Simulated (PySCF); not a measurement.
## SiGeH3Cl2O2F

SiGeH3Cl2O2F is a molecule drawn to mimic a surface site (built as: Ge site whose three back bonds go to OH, F, Cl; end group OSiH2Cl), neutral, singlet. The structure, one conformer, was relaxed in the gas phase by PBE0-D3(BJ)/def2-SVP. No frequency run checks that it is a minimum.

SMILES: [OH][Ge]([F])([Cl])[O][SiH2]Cl

```xyz
10

Ge    1.285   -0.290    0.109
O     2.609    0.686   -0.457
F     1.122   -0.158    1.819
Cl    1.663   -2.304   -0.379
O    -0.216    0.310   -0.552
Si   -1.819    0.203   -0.131
Cl   -2.252   -1.731    0.436
H     2.373    1.619   -0.529
H    -2.114    1.096    1.017
H    -2.614    0.543   -1.334
```
Atom numbers follow the order of the file, from 1.

Shieldings: GIAO PBE0/pcSseg-1. Shifts are against computed references at the same level: H TMS (σ 31.27 ppm), Si TMS (σ 352.0 ppm). Core levels by delta-SCF with SCAN, pcX-2 on the ionised atom and pcseg-1 elsewhere, spin-free X2C (2p3/2 is the spin-free 2p value less a third of a first-order spin-orbit splitting); from the vacuum level, for chosen atoms.

Task: Give the NMR and core-level values of the distinct atoms.

Result: 
```json
{"atoms": "Ge1", "bonded to": "1 Cl + 1 F + 2 O", "σ (ppm)": "1342.0", "δ (ppm)": "-", "core level (eV)": "-"}
{"atoms": "O2", "bonded to": "1 Ge + 1 H", "σ (ppm)": "269.0", "δ (ppm)": "-", "core level (eV)": "1s 539.44"}
{"atoms": "F3", "bonded to": "1 Ge", "σ (ppm)": "297.2", "δ (ppm)": "-", "core level (eV)": "1s 692.13"}
{"atoms": "Cl4", "bonded to": "1 Ge", "σ (ppm)": "883.3", "δ (ppm)": "-", "core level (eV)": "2p3/2 206.73"}
{"atoms": "O5", "bonded to": "1 Ge + 1 Si", "σ (ppm)": "227.9", "δ (ppm)": "-", "core level (eV)": "1s 538.70"}
{"atoms": "Si6", "bonded to": "1 Cl + 1 O + 2 H", "σ (ppm)": "361.8", "δ (ppm)": "-9.8", "core level (eV)": "2p3/2 108.77"}
{"atoms": "Cl7", "bonded to": "1 Si", "σ (ppm)": "887.4", "δ (ppm)": "-", "core level (eV)": "-"}
{"atoms": "H8", "bonded to": "1 O", "σ (ppm)": "29.08", "δ (ppm)": "2.18", "core level (eV)": "-"}
{"atoms": "H9", "bonded to": "1 Si", "σ (ppm)": "25.70", "δ (ppm)": "5.56", "core level (eV)": "-"}
{"atoms": "H10", "bonded to": "1 Si", "σ (ppm)": "25.86", "δ (ppm)": "5.41", "core level (eV)": "-"}
```

Values are those of this one static structure; atoms that internal rotation interchanges would show their mean in an NMR spectrum.

Task: Which of O2, O5 holds its core electrons tightest, and by how much against the loosest?

Result: O2 (bonded to 1 Ge + 1 H), by 0.74 eV over O5 (bonded to 1 Ge + 1 Si).

Task: By CAM-B3LYP/def2-SVPD (TDDFT singlets, Tamm-Dancoff triplets, ionisation by delta-SCF), where does absorption start, and what does vertical ionisation take?

Result: The lowest singlet lies at 7.20 eV (f 0.006), the strongest of the first 6 at 7.91 eV (f 0.039), the lowest triplet at 6.71 eV; vertical ionisation takes 11.55 eV.

Shieldings and excitations lack spin-orbit coupling, which matters at and next to atoms heavier than Zn.

Timing: 3 timed runs behind this (inputs of 10 atoms) took 32 s to 5.4 min of wall time each, on one thread of Arm Neoverse V1. Among them: PBE0/pcSseg-1 NMR shielding, 32 s; TDDFT CAM-B3LYP/def2-SVPD, 5.4 min. Each time covers all that its run computed. The hosts were shared, so the times are rough.
